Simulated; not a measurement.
A set of 12 reactions (ligand exchange), with CCSD(T)/CBS values in kJ/mol:

```
                                                                       reaction      ΔE
             `CO[SiH2][GeH3]` + `[NH2][GeH3]` → `[GeH3][NH][GeH3]` + `CO[SiH3]`     4.5
                `F[SiH2][CH2][GeH3]` + `OC(O)O` → `OC(O)[O][GeH3]` + `C[SiH2]F`   -33.0
                            `B[SiH2][SiH](C)N` + H–F → `B[SiH2][SiH](N)F` + CH₄  -154.6
                              `C[SiH](O)[SbH2]` + HI → `[SbH2][I]` + `C[SiH2]O`   -60.2
                                      `OC[SiH](O)S` + H–F → `OC[SiH](F)S` + H₂O   -40.4
                   `[CH3][GaH][B]1CS1` + `C[SeH]` → `[CH3][GaH][Se]C` + `B1CS1`  -104.7
           `F[B]([AlH2])[SiH3]` + `[OH][AlH2]` → `F[B]([AlH2])[O][AlH2]` + SiH₄  -190.6
                            `BS[SiH2]C` + `O[SiH2]F` → `C[SiH2]O[SiH2]F` + `BS`   -57.6
                          `C#[C][GeH2][CH2]Cl` + H–F → `C#[C][GeH2][F]` + `CCl`   -69.0
                `F[SiH2][O][GeH3]` + `BC(=C)O` → `BC(=C)[O][GeH3]` + `O[SiH2]F`    19.0
`[SiH3][AlH][SnH3]` + `O[SiH2][AlH2]` → `[AlH2][SiH2][O][AlH][SiH3]` + `[SnH4]`  -164.8
                           `CO[SiH](O)[GaH2]` + HBr → `CO[SiH](O)Br` + `[GaH3]`  -107.2
```

Gas-phase electronic energies from the program, PBE0-D4/def2-TZVP geometries. CCSD(T)/CBS is the MP2 limit (def2-TZVPP, def2-QZVPP) plus CCSD(T) − MP2 in def2-TZVPP, frozen cores. This one scheme is used for every species. Functionals use def2-TZVPP. B3LYP here is the variant with VWN-RPA as its local correlation; programs differ in this. def2 core potentials past Kr. For Br, Ga, Ge, I, Sb, Se, Sn outer-core shells are correlated without core-valence functions, which leaves a few kJ/mol of doubt a bond. Scalar relativity is left out up to krypton. One conformer a species, not always the lowest. Close contacts that the SMILES don't draw, and that count in the energies: H···Al 1.82 Å in `[AlH2][SiH2][O][AlH][SiH3]`.

Task: Give the mean, mean absolute and largest difference (level minus CCSD(T)/CBS, kJ/mol) for: PBE0-D4, ωB97X-V, ωB97M-V, PBE, r2SCAN, PBE0, B3LYP, HF/def2-TZVPP, SCS-MP2/def2-TZVPP, CCSD/def2-TZVPP, HF/def2-QZVPP, SCS-MP2/def2-QZVPP, HF/CBS(def2), MP2/CBS(def2). (Estimate.)

Result: The calculation gave: 
| level | mean | mean absolute | largest |
| --- | --- | --- | --- |
| PBE0-D4 | 3.4 | 5.3 | 13.0 |
| ωB97X-V | -2.6 | 3.7 | -14.7 |
| ωB97M-V | -3.4 | 4.2 | -12.4 |
| PBE | 5.3 | 7.4 | 18.4 |
| r2SCAN | -3.4 | 5.6 | -19.2 |
| PBE0 | 3.0 | 4.7 | 12.9 |
| B3LYP | -3.0 | 9.2 | -23.9 |
| HF/def2-TZVPP | -11.6 | 21.3 | 46.5 |
| SCS-MP2/def2-TZVPP | -4.6 | 4.9 | -13.5 |
| CCSD/def2-TZVPP | -1.0 | 4.3 | -7.2 |
| HF/def2-QZVPP | -12.7 | 22.3 | 44.5 |
| SCS-MP2/def2-QZVPP | -4.8 | 5.4 | -11.7 |
| HF/CBS(def2) | -12.9 | 22.4 | 44.3 |
| MP2/CBS(def2) | -2.2 | 4.2 | -10.1 |

The largest T1 diagnostic in the set is 0.016, for `B1CS1` (customary mark 0.02).

CCSD(T)/CBS is a level of theory with its own doubt, and the functionals carry their triple-zeta basis error, so these figures describe this set and don't rank the functionals.

Wall-clock times of runs on species here (2 to 15 atoms): PBE0-D4/def2-TZVPP single point (45 runs), 0.15 to 15 s each on 2 to 4 threads, plus one NVIDIA H100 GPU for one of the runs; wB97X-V/def2-TZVPP single point (45 runs), 0.4 to 32 s each on 2 to 4 threads, plus one NVIDIA H100 GPU for one of the runs; wB97M-V/def2-TZVPP single point (45 runs), 0.55 to 36 s each on 2 to 4 threads, plus one NVIDIA H100 GPU for one of the runs; MP2/def2-QZVPP single point (32 runs), 6 to 74 s each on 2 to 4 threads, plus one NVIDIA H100 GPU for 2 of the runs; PBE0-D4/def2-TZVP relaxation (45 runs), 0.76 s to 4 min each on 2 to 4 threads, plus one NVIDIA H100 GPU for 2 of the runs; PBE0-D4/def2-TZVP vibrational analysis (37 runs), 0.8 s to 6.5 min each on 2 to 4 threads, plus one NVIDIA H100 GPU for one of the runs. They ran on various AMD EPYC, Arm Neoverse and Intel Xeon processors (where recorded). Some hosts and some GPUs were shared, so the times are rough. The program was a development build.
